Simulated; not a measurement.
Computed with an electronic-structure code on PBE0-D4/def2-TZVP structures; ΔE is electronic, products minus reactants. CCSD(T)/CBS adds triple-zeta CCSD(T) − MP2 to the extrapolated MP2 energy (def2 sets, frozen cores). This one scheme is used for every species. DFT in def2-TZVPP. B3LYP here is the variant with VWN-RPA as its local correlation; programs differ in this. One conformer a species, not always the lowest.

Consider the substitution at a C–Si bond: `OC#C[SiH3]` + `CNC` → `CN(C)C#CO` + SiH₄.

```json
{"level": "PBE-D4", "ΔE (kJ/mol)": "82.6", "difference from CCSD(T)/CBS": "-15.8"}
{"level": "r2SCAN-D4", "ΔE (kJ/mol)": "93.3", "difference from CCSD(T)/CBS": "-5.1"}
{"level": "PBE0-D4", "ΔE (kJ/mol)": "85.8", "difference from CCSD(T)/CBS": "-12.6"}
{"level": "B3LYP-D4", "ΔE (kJ/mol)": "86.4", "difference from CCSD(T)/CBS": "-12.0"}
{"level": "ωB97X-V", "ΔE (kJ/mol)": "87.5", "difference from CCSD(T)/CBS": "-10.9"}
{"level": "ωB97M-V", "ΔE (kJ/mol)": "91.8", "difference from CCSD(T)/CBS": "-6.6"}
{"level": "B2PLYP", "ΔE (kJ/mol)": "93.8", "difference from CCSD(T)/CBS": "-4.6"}
{"level": "PBE", "ΔE (kJ/mol)": "85.1", "difference from CCSD(T)/CBS": "-13.3"}
{"level": "r2SCAN", "ΔE (kJ/mol)": "94.2", "difference from CCSD(T)/CBS": "-4.2"}
{"level": "PBE0", "ΔE (kJ/mol)": "88.0", "difference from CCSD(T)/CBS": "-10.4"}
{"level": "B3LYP", "ΔE (kJ/mol)": "90.1", "difference from CCSD(T)/CBS": "-8.3"}
{"level": "HF/def2-TZVPP", "ΔE (kJ/mol)": "98.6", "difference from CCSD(T)/CBS": "0.2"}
{"level": "MP2/def2-TZVPP", "ΔE (kJ/mol)": "97.2", "difference from CCSD(T)/CBS": "-1.2"}
{"level": "SCS-MP2/def2-TZVPP", "ΔE (kJ/mol)": "97.2", "difference from CCSD(T)/CBS": "-1.2"}
{"level": "CCSD/def2-TZVPP", "ΔE (kJ/mol)": "95.9", "difference from CCSD(T)/CBS": "-2.5"}
{"level": "CCSD(T)/def2-TZVPP", "ΔE (kJ/mol)": "95.2", "difference from CCSD(T)/CBS": "-3.2"}
{"level": "HF/def2-QZVPP", "ΔE (kJ/mol)": "99.1", "difference from CCSD(T)/CBS": "0.7"}
{"level": "MP2/def2-QZVPP", "ΔE (kJ/mol)": "99.2", "difference from CCSD(T)/CBS": "0.8"}
{"level": "SCS-MP2/def2-QZVPP", "ΔE (kJ/mol)": "99.4", "difference from CCSD(T)/CBS": "1.0"}
{"level": "HF/CBS(def2)", "ΔE (kJ/mol)": "99.2", "difference from CCSD(T)/CBS": "0.8"}
{"level": "MP2/CBS(def2)", "ΔE (kJ/mol)": "100.4", "difference from CCSD(T)/CBS": "2.0"}
{"level": "CCSD/CBS(def2)", "ΔE (kJ/mol)": "99.0", "difference from CCSD(T)/CBS": "0.6"}
{"level": "CCSD(T)/CBS", "ΔE (kJ/mol)": "98.4", "difference from CCSD(T)/CBS": "0"}
```

Largest T1 diagnostic among the species: 0.013.

The D4 term adds −3.6 kJ/mol with B3LYP and −2.2 kJ/mol with PBE0; it sums over pairs of atoms, weighted by their polarisabilities, and B3LYP, whose exchange is more repulsive, gets the larger term.

CCSD(T)/CBS has its own doubt, a few kJ/mol and more with outer-core shells, so smaller differences from it don't rank the levels.

Wall times of runs on species here (5 to 13 atoms): PBE-D4/def2-TZVPP single point (4 runs), 0.6 to 2.4 s each on 2 to 4 threads; B3LYP-D4/def2-TZVPP single point (4 runs), 0.65 to 5.5 s each on 2 to 4 threads; B97M-V/def2-TZVPP single point (3 runs), 2 to 7 s each on 2 to 4 threads; CCSD(T)/def2-QZVPP single point, 12 s on 2 threads; PBE0-D4/def2-TZVP relaxation (4 runs), 2 to 31 s each on 2 to 4 threads; PBE0-D4/def2-TZVP vibrational analysis (3 runs), 9 to 81 s each on 2 to 4 threads. The processor was Intel Xeon Platinum 8488C (where recorded). Some hosts were shared, so the times are rough. The program was a development build.
